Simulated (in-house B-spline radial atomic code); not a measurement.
Atomic self-consistent-field run: the hassium ion Hs⁸⁺ (with a hole in an inner shell). Method: Dirac-Hartree-Fock, average of the jj configuration, Fermi nucleus of rms radius 5.96664 fm. Calculated with a B-spline radial code for spherical atoms.

In the input, a minus or plus after the letter marks the j = l - 1/2 or j = l + 1/2 subshell.

Command:
```bash
python run_scf.py task.json out
```
Settings (nuclear radius in fm, mass in u):
```
Z                108
configuration    1s2 2s2 2p6 3s2 3p-1 3p+4 3d10 4s2 4p6 4d10 4f14 5s2 5p6 5d10 5f14 6s2 6p6 6d1
hamiltonian      dirac
method           hf
spin_polarised   False
nucleus          fermi
rms_radius       5.96664
atomic_mass      269.13365
speed_of_light   137.035999084
```

Output (hartree, bohr):
```
 radial grid: 67 intervals, B-splines of order 8, outer radius 22.069 bohr

 iter        energy (Eh)    residual
    1      -42449.649630    3.84e+00
    2      -42481.367012    1.00e+00
    3      -42497.695269    2.66e-01
    4      -42498.530757    8.66e-02
    5      -42498.596602    2.30e-02
    6      -42498.604147    9.60e-03
    7      -42498.605714    4.28e-04
    8      -42498.605719    1.67e-04
    9      -42498.605719    3.52e-06
   10      -42498.605719    2.70e-07

 total energy                    -42498.60572
 kinetic                           58128.8547
 electron-nucleus                -114873.7533
 electron-electron                 14246.2928

 first-order corrections (not in the total)
   Gaunt                            75.1866
   retardation                      -7.7164
   frequency dependence             -2.2158
   self-energy                      71.2858
   Uehling                         -23.6372
   Wichmann-Kroll                    1.4587
   recoil                            0.0449

 orbital      occ     eigenvalue          <r>       <r^2>       <1/r>     <1/r^2>       r_max    small
 1s1/2      2.000     -6425.2453    0.0105161  0.00015998     169.831     91891.9    0.005812  1.88e-01
 2s1/2      2.000     -1298.5744    0.0431433  0.00228397     44.9032     17361.8     0.03711  4.59e-02
 2p1/2      2.000     -1260.1793    0.0339278   0.0015027     45.1506     6110.29     0.02487  4.63e-02
 2p3/2      4.000      -935.3198     0.046517  0.00264368     27.5347     1049.26      0.0361  3.60e-02
 3s1/2      2.000      -352.7197      0.11354   0.0149399     15.9184     4234.62      0.1061  1.61e-02
 3p1/2      1.000      -335.8788     0.105722   0.0132298     15.8718     1577.87      0.0971  1.61e-02
 3p3/2      4.000      -256.4167     0.127699   0.0190222     11.2115     277.319      0.1187  1.31e-02
 3d3/2      4.000      -228.9932     0.109125   0.0139909     11.0937     156.577     0.09003  1.30e-02
 3d5/2      6.000      -215.4693     0.115294    0.015488     10.3384     131.453     0.09548  1.23e-02
 4s1/2      2.000      -104.1500     0.243202   0.0669842     6.81274     1224.88      0.2345  6.24e-03
 4p1/2      2.000       -95.4699     0.238984   0.0653137     6.75832     462.241      0.2293  6.22e-03
 4p3/2      4.000       -73.0297     0.279204   0.0886741     5.15254     82.9338      0.2683  5.04e-03
 4d3/2      4.000       -59.7451     0.270806    0.084516     4.98219     45.6817      0.2543  4.81e-03
 4d5/2      6.000       -55.9362     0.281849   0.0913131     4.71097     38.4938      0.2647  4.55e-03
 4f5/2      6.000       -38.4591      0.26088   0.0785445     4.49543     24.2019      0.2169  4.20e-03
 4f7/2      8.000       -37.3896     0.265842   0.0814122     4.39794     23.0331      0.2212  4.10e-03
 5s1/2      2.000       -29.7912     0.486958    0.265263     3.10654     351.155      0.4698  2.26e-03
 5p1/2      2.000       -25.9472     0.497183    0.277824     3.00573     127.743      0.4759  2.16e-03
 5p3/2      4.000       -19.7284     0.576293    0.372701     2.40651     23.3618      0.5497  1.72e-03
 5d3/2      4.000       -14.0747     0.614525    0.427976     2.19871     11.8534       0.571  1.48e-03
 5d5/2      6.000       -13.1418     0.639469    0.463048     2.08932     9.96728      0.5931  1.38e-03
 5f5/2      6.000        -6.4063     0.751398    0.654746      1.7201     4.92179      0.6459  9.82e-04
 5f7/2      8.000        -6.2259     0.767711    0.683443      1.6787     4.64042      0.6583  9.45e-04
 6s1/2      2.000        -8.4964      1.00598     1.12614     1.37942     84.7444      0.9466  6.56e-04
 6p1/2      2.000        -7.0404      1.06757     1.27151      1.2894     28.9666      0.9955  5.91e-04
 6p3/2      4.000        -5.6609       1.2542     1.74875     1.04335     5.10351       1.168  4.30e-04
 6d3/2      0.400        -4.0065      1.49275     2.48771    0.861441     2.17972       1.361  3.04e-04
 6d5/2      0.600        -3.8835      1.55068     2.67946    0.822663      1.8372       1.419  2.80e-04
```

Time taken, with all properties: 0.81 s on 1 thread of AMD EPYC 9R45 (shared host).

For the Dirac Hamiltonian the kinetic term is c α·p + (β - 1)c².
